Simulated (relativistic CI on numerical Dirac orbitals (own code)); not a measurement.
Energy levels of Sb34+

These numbers are calculated, not measured: Dirac-Coulomb-Breit CI, orbitals from a KLI potential per configuration, QED by a radiative potential, unscaled Slater integrals (own radial code, finite nucleus).

Configurations in the expansion (outside the closed core [Ne]): 3s2 3p5, 3s 3p6, 3s2 3p4 3d, 3s 3p5 3d, 3p6 3d, 3s 3p4 3d2, 3s2 3p3 3d 4p, 3p6 4s, 3s 3p4 3d 4s, 3s2 3p4 4s, 3p6 4p, 3s2 3p4 4p, 3s2 3p4 4d, 3p5 3d 4p, 3s 3p5 4s, 3s2 3p4 4f, 3s 3p5 4p, 3s 3p5 4d, 3s 3p5 4f, 3s2 3p4 5s, 3s2 3p4 5p, 3s2 3p4 5d, 3s2 3p3 4s 4p, 3s2 3p4 5f, 3s2 3p4 5g, 3s 3p4 4s2, 3s 3p5 5s, 3s 3p5 5p, 3s2 3p3 3d2, 3s2 3p2 3d3, 3s 3p3 3d3, 3s2 3p2 3d2 4s, 3s2 3p2 3d2 4p, 3s2 3p2 3d2 4d, 3p5 3d2, 3p4 3d3, 3p4 3d2 4s, 3p4 3d2 4p, 3p4 3d2 4d, 3s2 3p3 3d 4s, 3s 3p3 3d2 4s, 3s2 3p2 3d 4s2, 3s2 3p2 3d 4s 4p, 3s2 3p2 3d 4s 4d, 3p5 3d 4s, 3p4 3d 4s2, 3p4 3d 4s 4p, 3p4 3d 4s 4d, 3s2 3p3 4s2, 3s 3p3 3d 4s2, 3s2 3p2 4s2 4p, 3s2 3p2 4s2 4d, 3s2 3p3 4p2, 3s2 3p2 3d 4p2, 3s 3p3 3d 4p2, 3s2 3p2 4s 4p2, 3s2 3p2 4p3, 3s2 3p2 4p2 4d. Double excitations out of closed p, d and f shells are left out; levels of such configurations are missing from the list, as are those of other unlisted configurations, and high levels can miss mixing partners. These lack a partner that the ground configuration has and come out too high: 3s2 3p4 4f, 3s 3p5 4p, 3s 3p5 4d, 3s 3p5 4f, 3s2 3p4 5s.

The lowest level is 3s2 3p5 2P°_3/2, with 98 % of that term; Hund's rules for 3s2 3p5 give 2P° with J = 3/2, in agreement.

```csv
No.,Configuration,Term,J,E (cm⁻¹),%,Landé g
1,3s2 3p5,2P°,3/2,0,98,1.329
2,3s2 3p5,2P°,1/2,475813,98,0.659
3,3p4(3P) 3d,4D,3/2,1166142,43,1.165
4,3p4(3P) 3d,4P,1/2,1173282,36,1.826
5,3p4(3P) 3d,4D,5/2,1179888,54,1.261
6,3p4(3P) 3d,4F,7/2,1216516,36,1.197
7,3p4(3P) 3d,2P,1/2,1243346,45,1.103
8,3p4(3P) 3d,2F,7/2,1285474,49,1.205
9,3p4(3P) 3d,4F,9/2,1300169,71,1.267
10,3p4(1S) 3d,2D,3/2,1300938,53,0.924
11,3p4(1S) 3d,2D,5/2,1434631,48,1.230
12,3p4(1D) 3d,2D,3/2,1455864,37,1.062
13,3p4(3P) 3d,4P,1/2,1458333,44,1.998
14,3p4(1D) 3d,2F,5/2,1469085,30,1.102
15,3p4(3P) 3d,4D,1/2,1586419,73,0.279
16,3p4(3P) 3d,4D,3/2,1638018,35,1.035
17,3p4(1D) 3d,2F,5/2,1698707,38,1.011
18,3p4(1D) 3d,2G,7/2,1702911,61,0.998
19,3p4(3P) 3d,4F,7/2,1733247,37,1.276
20,3p4(1D) 3d,2P,3/2,1772264,48,1.341
21,3p4(3P) 3d,2F,5/2,1797364,49,1.138
22,3p4(1D) 3d,2G,9/2,1799966,71,1.168
23,3p4(1D) 3d,2D,5/2,1835981,53,1.224
24,3p4(1D) 3d,2F,7/2,1884193,81,1.140
25,3p4(1D) 3d,2P,3/2,1889694,66,1.153
26,3p4(1D) 3d,2S,1/2,1902347,46,1.826
27,3p4(3P) 3d,2D,5/2,1902887,70,1.131
28,3p4(1D) 3d,2D,3/2,1998713,73,0.828
29,3p4(3P) 3d,2P,1/2,2081134,78,0.940
30,3p4(1S) 3d,2D,5/2,2325773,47,1.179
31,3p4(3P) 3d,2D,3/2,2353374,66,0.850
32,3s 3p5 3d,4P°,1/2,2374432,47,1.558
33,3s 3p5 3d,4P°,3/2,2375495,19,1.186
34,3p3(4S°) 3d2(3F),6F°,5/2,2399975,24,1.079
35,3s 3p5 3d,4P°,1/2,2400940,24,0.989
36,3p3(4S°) 3d2(3F),6F°,7/2,2422412,20,1.169
37,3s 3p5 3d,4P°,3/2,2426452,33,1.271
38,3s 3p5 3d,4D°,5/2,2455499,21,1.245
39,3p3(2D°) 3d2(1G),2F°,7/2,2478669,24,1.151
40,3p3(4S°) 3d2(3F),6F°,9/2,2485994,29,1.280
41,3p3(2P°) 3d2(3F),4D°,3/2,2486008,18,1.300
42,3p3(2P°) 3d2(3P),4D°,7/2,2527470,26,1.353
43,3s 3p5 3d,4P°,5/2,2537344,18,1.388
44,3p3(2P°) 3d2(3F),4G°,11/2,2552358,40,1.294
45,3p3(2P°) 3d2(3P),4D°,5/2,2568551,20,1.309
```

Energies count from the lowest computed level; ° marks odd parity. Percentages are summed over parent terms; the parents shown are those of the largest component, closed shells are left out there.

The mean weight of the leading LS term, summed over parents, in these 45 levels is 47 %, and that of the leading jj configuration (from the same eigenvectors) 75 %, so jj coupling describes them better and the LS labels are nominal.

At this charge energies of transitions that change n are usually good to better than 1 %, and those within a shell (Δn = 0) to a few per cent.

LS names give the leading component of a level, which can be under half, so a name can repeat, a term be missing and a line seem to break the LS rules.

Timing: the run behind this took 8.2 s of wall time on one thread of Intel Xeon 6975P-C (Granite Rapids). The host was shared with other jobs.
